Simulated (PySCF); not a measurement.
Ligands exchanged one at a time, C OCH3-SiH3. All species are isolated molecules in the gas phase. One relaxed conformer stands for each flexible species; it need not be the lowest. Strings in code marks are SMILES.

The numbers are results of PySCF with PBE-D3(BJ)/def2-TZVP // PBE0-D4/def2-SVP, not measurements. 

```
species                                                                                                 HOMO (eV)  LUMO (eV)
------------------------------------------------------------------------------------------------------  ---------  ---------
0 of 4 OCH3 replaced by SiH3 (`COC(OC)(OC)OC`)                                                              -6.32          –
1 of 4 OCH3 replaced by SiH3 (`COC([SiH3])(OC)OC`)                                                          -5.89          –
2 of 4 OCH3 replaced by SiH3 (`COC(OC)([SiH3])[SiH3]` (C–O–C–Si torsion -170°, Si–C–O–C torsion -51°))      -6.00      -0.46
3 of 4 OCH3 replaced by SiH3 (`COC([SiH3])([SiH3])[SiH3]` (C–O–C–Si torsion 64°))                           -5.84      -0.88
4 of 4 OCH3 replaced by SiH3                                                                                -7.62      -1.16
```
